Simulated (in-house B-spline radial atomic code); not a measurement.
Successive ionisation energies of actinium; each step leads to the configuration of the next row (after the last: [Kr] 4d10 4f12). Dirac energy differences include first-order Breit, QED and recoil terms. NIST's values go from ground level to ground level; the uncertainty of those that are theory runs from under 0.1 % in few-electron ions to several per cent in heavy many-electron ones. Computed with a B-spline radial code for spherical atoms: Dirac-Hartree-Fock, average of the configuration, finite nuclei.

```
  ion           configuration  ionisation energy (eV)  tabulated value (eV)    tabulated kind  computed minus tabulated (eV)  highest orbital  largest mean radius (bohr)
Ac18+           [Xe] 4f14 5d3                   411.3                   416  tabulated theory                           -4.7            5d5/2                     0.85694
Ac19+           [Xe] 4f14 5d2                   438.2                   444  tabulated theory                           -5.8            5d5/2                     0.84727
Ac20+           [Xe] 4f14 5d1                   465.5                   470  tabulated theory                           -4.5            5d5/2                     0.83795
Ac21+               [Xe] 4f14                   607.7                   610  tabulated theory                           -2.3            5p3/2                     0.76036
Ac22+  [Kr] 4d10 4f14 5s2 5p5                   638.1                   640  tabulated theory                           -1.9            5p3/2                     0.75368
Ac23+  [Kr] 4d10 4f14 5s2 5p4                   668.8                   670  tabulated theory                           -1.2            5p3/2                     0.74765
Ac24+  [Kr] 4d10 4f14 5s2 5p3                   699.9                   710  tabulated theory                          -10.1            5p3/2                     0.74178
Ac25+  [Kr] 4d10 4f14 5s2 5p2                   731.3                   780  tabulated theory                          -48.7            5p3/2                     0.73605
Ac26+  [Kr] 4d10 4f14 5s2 5p1                   763.1                   820  tabulated theory                          -56.9            5p3/2                     0.73046
Ac27+      [Kr] 4d10 4f14 5s2                   889.1                   920  tabulated theory                          -30.9            5s1/2                     0.65856
Ac28+      [Kr] 4d10 4f14 5s1                   925.3                   950  tabulated theory                          -24.7            5s1/2                     0.65395
Ac29+          [Kr] 4d10 4f14                  1090.9                  1030  tabulated theory                           60.9            4f7/2                     0.37211
Ac30+          [Kr] 4d10 4f13                  1150.2                  1100  tabulated theory                           50.2            4f7/2                     0.36962
```

Where a p, d or f electron is removed, the computed value is a mean over both j, so it misses the tabulated one by a part of the spin-orbit splitting; averaging over terms and missing correlation add to the gap, relatively most at low charge.

Timing: 14 timed runs behind this took 0.77 to 1.9 s of wall time each (median 1.2 s), on one thread (processor not recorded).
